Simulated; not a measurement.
All-electron atom: neutral astatine in [Hg] 6p5 (the NIST ground configuration).

Method: scalar-relativistic Kohn-Sham, PBEsol, spin-polarised, spherical densities, finite nucleus; open shells are filled with parallel spins first (spin-orbit coupling, left out, can overturn this in heavy ions); Fermi nuclear charge, rms radius 5.5391 fm; computed with a radial shooting solver on a logarithmic mesh with Libxc functionals.

Energy parts (eV):
total: -621889.52
kinetic: 709890.02
electron-nucleus: -1557972.69
Hartree: 237217.38
exchange-correlation: -11024.21

Orbitals (lengths in bohr, moments of r in powers of bohr; r(max) is where P^2 peaks; r(90%) holds 90 % of the orbital's charge):
| orbital | occ. | eigenvalue (eV) | <r^2> | r(max) | <1/r> | r(90%) |
|---|---|---|---|---|---|---|
| 1s up | 1 | -95824.96 | 0.0003254 | 0.009306 | 107.2 | 0.0281 |
| 1s down | 1 | -95824.94 | 0.0003254 | 0.009306 | 107.2 | 0.0281 |
| 2s up | 1 | -17374.30 | 0.004913 | 0.05435 | 25.20 | 0.100 |
| 2s down | 1 | -17374.29 | 0.004913 | 0.05435 | 25.20 | 0.100 |
| 2p up | 3 | -14785.55 | 0.004237 | 0.04556 | 21.86 | 0.0961 |
| 2p down | 3 | -14785.53 | 0.004237 | 0.04556 | 21.86 | 0.0961 |
| 3s up | 1 | -4239.090 | 0.03153 | 0.1533 | 9.334 | 0.244 |
| 3s down | 1 | -4239.079 | 0.03153 | 0.1533 | 9.334 | 0.244 |
| 3p up | 3 | -3504.255 | 0.03295 | 0.1542 | 8.371 | 0.252 |
| 3p down | 3 | -3504.243 | 0.03295 | 0.1542 | 8.371 | 0.252 |
| 3d up | 5 | -2786.887 | 0.02732 | 0.1257 | 7.833 | 0.237 |
| 3d down | 5 | -2786.876 | 0.02732 | 0.1257 | 7.833 | 0.237 |
| 4s up | 1 | -997.9465 | 0.1490 | 0.3435 | 4.039 | 0.520 |
| 4s down | 1 | -997.9289 | 0.1490 | 0.3435 | 4.039 | 0.520 |
| 4p up | 3 | -757.1557 | 0.1714 | 0.3637 | 3.612 | 0.562 |
| 4p down | 3 | -757.1369 | 0.1714 | 0.3637 | 3.612 | 0.562 |
| 4d up | 5 | -488.5136 | 0.1905 | 0.3685 | 3.255 | 0.604 |
| 4d down | 5 | -488.4925 | 0.1904 | 0.3685 | 3.255 | 0.604 |
| 4f up | 7 | -194.5445 | 0.2072 | 0.3274 | 2.883 | 0.657 |
| 4f down | 7 | -194.5211 | 0.2071 | 0.3274 | 2.883 | 0.657 |
| 5s up | 1 | -186.3454 | 0.6959 | 0.7359 | 1.743 | 1.12 |
| 5s down | 1 | -186.2965 | 0.6959 | 0.7359 | 1.743 | 1.12 |
| 5p up | 3 | -116.7984 | 0.9014 | 0.8194 | 1.499 | 1.28 |
| 5p down | 3 | -116.7495 | 0.9009 | 0.8195 | 1.500 | 1.28 |
| 5d up | 5 | -39.6440 | 1.452 | 0.9653 | 1.169 | 1.67 |
| 5d down | 5 | -39.5351 | 1.445 | 0.9650 | 1.171 | 1.67 |
| 6s up | 1 | -19.6398 | 4.310 | 1.715 | 0.6603 | 2.84 |
| 6s down | 1 | -19.1349 | 4.289 | 1.709 | 0.6632 | 2.83 |
| 6p up | 3 | -6.9553 | 7.872 | 2.173 | 0.4861 | 3.91 |
| 6p down | 2 | -6.3875 | 8.015 | 2.170 | 0.4842 | 3.96 |

The highest occupied level is 6p down at -6.388 eV. The electron density at the nucleus is 3.802e+06 e/bohr^3 (large components only). For comparison, the ionisation energy in NIST's Atomic Spectra Database is 9.318 eV (measured). In exact Kohn-Sham theory the highest level is minus the ionisation energy, but local and semilocal functionals leave it too shallow, through self-interaction and a potential that decays too fast; potentials with the right tail come closer. Spin moment in Bohr magnetons: 1. The spin density at the nucleus is -5.990 e/bohr^3 (1s -0.419, 2s 0.130, 3s 0.123, 4s 0.039, 5s 0.313, 6s -6.175). Summed over all electrons, <r^2> = 76.23 bohr^2, which gives a Langevin (diamagnetic) susceptibility term of -60.4 x 10^-6 cm^3/mol. The density falls to 0.001 e/bohr^3 at r = 4.64 bohr.

Run time: the run behind this needed 0.35 s of wall time on one thread (processor not recorded).
